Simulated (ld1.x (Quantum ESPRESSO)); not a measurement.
**Logarithmic derivatives: Pu (Z = 94), ultrasoft**

- Element: plutonium
- Generator: ld1.x (Quantum ESPRESSO) 7.5
- Type: ultrasoft
- Functional: Wu–Cohen
- Relativity: scalar-relativistic
- Frozen core: [Xe] 4f14 5d10
- Valence charge: 16
- Reference configuration: 5f6 6s2 6p6 6d0 7s2 7p0
- Partial waves: 6s (bound): rcut 2.50, rcutus 2.75 bohr; 7s (bound): rcut 2.50, rcutus 2.75 bohr; 6p (bound): rcut 2.80, rcutus 3.20 bohr; 7p (bound, empty): rcut 2.80, rcutus 3.20 bohr; 6d (bound, empty): rcut 2.85, rcutus 3.70 bohr; 6d channel at 1.7 Ry: rcut 2.85, rcutus 3.70 bohr; 5f (bound): rcut 1.05, rcutus 1.30 bohr; 5f channel at 2.9 Ry: rcut 1.05, rcutus 1.30 bohr
- Local potential: all-electron potential smoothed inside 1.60 bohr (lloc = -2)
- Core correction: none
- Augmentation charge: PSQ, inside the norm-conserving radii

The phase is arctan(r·u′/u) with u = r·R(r), unwrapped; energies in Ry, scanned from -6 to 5 Ry. A pole is an energy at which the radial function vanishes at the test radius. The pseudo phase is shifted by a multiple of π to meet the all-electron one at the reference energy, and phase errors are pseudo minus all-electron; the curves can meet again beyond the range given. Levels narrower than the energy grid can be missing from the lists of poles.

```json
{"channel": "s", "radius (bohr)": "4.01", "reference energy (Ry)": "-0.29", "poles, all-electron": "0.53, 4.48", "poles, pseudo": "0.53, 2.55, 4.76", "unbroken range about the reference energy with phases within 0.05 rad": "below 2.0", "phase error 1 Ry above the reference energy (rad)": "+0.001"}
{"channel": "p", "radius (bohr)": "4.01", "reference energy (Ry)": "-0.07", "poles, all-electron": "-1.62, 1.52", "poles, pseudo": "-2.65, -1.62, 1.32", "unbroken range about the reference energy with phases within 0.05 rad": "-2.6 to 1.6", "phase error 1 Ry above the reference energy (rad)": "-0.029"}
{"channel": "d", "radius (bohr)": "4.01", "reference energy (Ry)": "-0.10", "poles, all-electron": "0.25, 3.15", "poles, pseudo": "0.24, 3.00", "unbroken range about the reference energy with phases within 0.05 rad": "below 3.5", "phase error 1 Ry above the reference energy (rad)": "-0.004"}
{"channel": "f", "radius (bohr)": "4.01", "reference energy (Ry)": "-0.15", "poles, all-electron": "-0.12, 2.11", "poles, pseudo": "-0.12, 2.11", "unbroken range about the reference energy with phases within 0.05 rad": "the whole range", "phase error 1 Ry above the reference energy (rad)": "+0.001"}
```

The ghost test of this file was not conclusive. Its overlap operator is not positive definite in a basis up to 400 Ry (lowest eigenvalue p -0.21), so the file is unfit for use: the generalised eigenproblem breaks down once the basis is large enough, and its test numbers describe a broken file.

Phases in the f channel:

```json
{"E (Ry)": "-6.00", "all-electron": "1.472", "pseudo": "1.472"}
{"E (Ry)": "-5.48", "all-electron": "1.467", "pseudo": "1.467"}
{"E (Ry)": "-4.96", "all-electron": "1.462", "pseudo": "1.462"}
{"E (Ry)": "-4.44", "all-electron": "1.457", "pseudo": "1.457"}
{"E (Ry)": "-3.92", "all-electron": "1.450", "pseudo": "1.450"}
{"E (Ry)": "-3.40", "all-electron": "1.442", "pseudo": "1.442"}
{"E (Ry)": "-2.88", "all-electron": "1.432", "pseudo": "1.432"}
{"E (Ry)": "-2.36", "all-electron": "1.419", "pseudo": "1.419"}
{"E (Ry)": "-1.84", "all-electron": "1.402", "pseudo": "1.402"}
{"E (Ry)": "-1.32", "all-electron": "1.378", "pseudo": "1.378"}
{"E (Ry)": "-0.80", "all-electron": "1.339", "pseudo": "1.339"}
{"E (Ry)": "-0.28", "all-electron": "1.208", "pseudo": "1.208"}
{"E (Ry)": "0.24", "all-electron": "-1.940", "pseudo": "-1.940"}
{"E (Ry)": "0.76", "all-electron": "-2.549", "pseudo": "-2.548"}
{"E (Ry)": "1.28", "all-electron": "-4.314", "pseudo": "-4.314"}
{"E (Ry)": "1.80", "all-electron": "-4.634", "pseudo": "-4.634"}
{"E (Ry)": "2.32", "all-electron": "-4.755", "pseudo": "-4.755"}
{"E (Ry)": "2.84", "all-electron": "-4.870", "pseudo": "-4.870"}
{"E (Ry)": "3.36", "all-electron": "-5.190", "pseudo": "-5.190"}
{"E (Ry)": "3.88", "all-electron": "-7.281", "pseudo": "-7.281"}
{"E (Ry)": "4.40", "all-electron": "-7.690", "pseudo": "-7.690"}
{"E (Ry)": "4.92", "all-electron": "-7.788", "pseudo": "-7.788"}
```

Cost: the calculation behind this needed 2 s on one thread (processor not recorded).
